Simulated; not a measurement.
Task: Charge is removed step by step from the 3d5/2 level of At49+, starting from [Ar] 3d(3/2: 4, 5/2: 6) 4s2 4p6. Method: Dirac Kohn-Sham, PBE, spin-unpolarised, spherical densities, point nucleus; computed with a radial shooting solver on a logarithmic mesh with Libxc functionals. At the starting occupation the eigenvalue is -5190.0 eV. Estimate the energy to remove one whole electron from this level, the eigenvalue at the end, and how far E(n) bends from a straight line.

Result: Delta-SCF 5263.0 eV; final eigenvalue -5336.3 eV; the deviation from the straight line is -18.295 eV at 0.5 electron removed, the largest on the grid computed. Slater's transition state (half an electron removed) gives 5263.0 eV. Integrating minus the eigenvalue over the occupation (Janak's theorem) gives 5263.0 eV. The mean slope of the eigenvalue, de/dn, is 146 eV per electron.

Cost: 9 timed runs behind this needed 0.12 to 0.13 s of wall time each (median 0.13 s), on one thread (processor not recorded).
